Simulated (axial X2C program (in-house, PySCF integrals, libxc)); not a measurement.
# Levels of McBr⁻ by electron attachment to McBr (EOM-EA-CCSD)

Computed with an in-house all-electron X2C program for linear molecules (integrals from PySCF): two-component X2C with atomic mean-field Coulomb and Gaunt terms, Gaussian nuclei, basis Mc dyall-acv3z, Br dyall-acv3z with contracted cores.

R = 2.666 Å (0.920 times 2.898 Å, the PBE0 minimum at charge 0 for the lowest determinant).

Levels of McBr⁻ obtained by attaching an electron to McBr:

```csv
Ω,binding energy (eV),above lowest (cm⁻¹),attached spinor,one-particle weight
3/2,0.278,0,"84% Mc pπ, 7% Mc dπ",0.97
1/2,0.072,1662,"47% Mc pσ, 41% Mc sσ",0.99
1/2,-0.544,6631,"81% Mc pπ, 8% Mc sσ",0.99
1/2,-0.885,9379,"42% Mc sσ, 34% Mc pσ, 15% Mc dσ",0.99
3/2,-0.973,10095,97% Mc pπ,0.99
1/2,-1.357,13187,"60% Mc pσ, 20% Mc pπ, 7% Br pσ",0.98
3/2,-1.908,17636,99% Mc dδ,0.99
1/2,-1.926,17776,"65% Mc dσ, 15% Br pσ, 6% Mc pσ",0.99
5/2,-1.963,18078,99% Mc dδ,0.99
```

Negative binding energies belong to unbound states, resonances or levels that the basis set holds; within some tenths of an eV of zero the sign is not settled.

This point took 27 s on 1 thread of Arm Neoverse N1, on a shared host.

Reference electrons by ω block (each with its −ω partner): 1/2: 42, 3/2: 22, 5/2: 9, 7/2: 2. 12 electrons of McBr correlated (inner shells frozen), 92 natural virtual spinors (a truncated set); levels can be off by some tenths of an eV. Roots sought by Ω: (1/2: 5, 3/2: 4, 5/2: 2, 7/2: 1); the list ends where they run out and leaves out roots under 60 % one-particle weight. The solver can skip a root, and states that need a further excitation, which the method places far too high, are missing though they may lie low or lowest. T1 of the reference 0.012 (Lee–Taylor). Number of frozen shells: Mc 6 s, 5 p, 4 d, 2 f; Br 3 s, 2 p, 1 d.
